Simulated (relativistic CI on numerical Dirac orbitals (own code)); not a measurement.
## Md43+: sensitivity of the levels to the model

Base calculation: Dirac-Coulomb-Breit CI, KLI orbitals optimised for each configuration, model QED (radiative potential, 1s self-energy scaled to tabulated hydrogen-like ionisation energies), unscaled Slater integrals.

Configuration list (outside the closed core [Ar] 3d10): 4s²4p⁶4d¹⁰4f¹², 4s²4p⁶4d⁹4f¹³, 4s²4p⁶4d¹⁰4f¹¹5s, 4s²4p⁶4d⁸4f¹⁴, 4s²4p⁶4d¹⁰4f¹⁰5s², 4s²4p⁶4d¹⁰4f¹¹5p, 4s²4p⁵4d¹⁰4f¹³, 4s²4p⁶4d¹⁰4f¹⁰5s5p, 4s²4p⁶4d⁹4f¹²5s, 4s²4p⁴4d¹⁰4f¹⁴, 4s4p⁶4d¹⁰4f¹³, 4s²4p⁶4d⁸4f¹³5s, 4s²4p⁶4d¹⁰4f¹¹5f, 4s²4p⁶4d¹⁰4f¹¹6p, 4p⁶4d¹⁰4f¹⁴, 4s4p⁶4d⁹4f¹⁴. Levels of other configurations are missing.

Variants: (1) QED terms removed; (2) one mean potential for all configurations. Shifts of the energy above 4s²4p⁶4d¹⁰4f¹² ³H6, in cm⁻¹, for the lowest level and the first level of each name with at least 55 % of one term (blank where a level changes its place among those of its configuration and J or its character, or is not in the variant):

| Level | Base | Δ(1) | Δ(2) |
| --- | --- | --- | --- |
| 4s²4p⁶4d¹⁰4f¹² ³H6 | 0 | 0 | 0 |
| 4s²4p⁶4d¹⁰4f¹² ³F4 | 14261 | +12 | +6 |
| 4s²4p⁶4d¹⁰4f¹² ³P0 | 156757 | -23 | -6 |
| 4s²4p⁶4d¹⁰4f¹² ³H5 | 161762 | -558 | -216 |
| 4s²4p⁶4d¹⁰4f¹² ³F3 | 184613 | -557 | -214 |
| 4s²4p⁶4d¹⁰4f¹² ³P2 | 233430 | -563 | -217 |
| 4s²4p⁶4d¹⁰4f¹² ¹I6 | 247376 | -547 | -218 |
| 4s²4p⁶4d¹⁰4f¹² ³P1 | 266904 | -557 | -214 |
| 4s²4p⁶4d¹⁰4f¹² ³H4 | 338922 | -1124 | -436 |
| 4s²4p⁶4d¹⁰4f¹² ¹S0 | 503399 | -1089 | -429 |
| 4s²4p⁶4d¹⁰4f¹¹5s ⁵I°8 | 2499490 | -13756 | +373 |
| 4s²4p⁶4d¹⁰4f¹¹5s ³I°7 | 2519923 | -13752 | +506 |
| 4s²4p⁶4d¹⁰4f¹¹5s ³D°3 | 2623666 | -13766 | -168 |
| 4s²4p⁶4d¹⁰4f¹¹5s ⁵I°7 | 2662992 | -14311 | +1241 |

At this charge energies of transitions that change n are usually good to better than 1 %, and those within a shell (Δn = 0) to a few per cent.

Ionisation energy from the two ground configurations alone: base 2140.85 eV. The NIST ASD value (theoretical) is 2020 eV. The gap of more than 2 % comes from missing correlation, or from a tabulated value that is itself an estimate.

LS names give the leading component of a level, which can be under half, so a name can repeat, a term be missing and a line seem to break the LS rules.

Timing: 3 timed runs behind this took 2.5 to 3.7 s of wall time each, on one thread (processor not recorded).
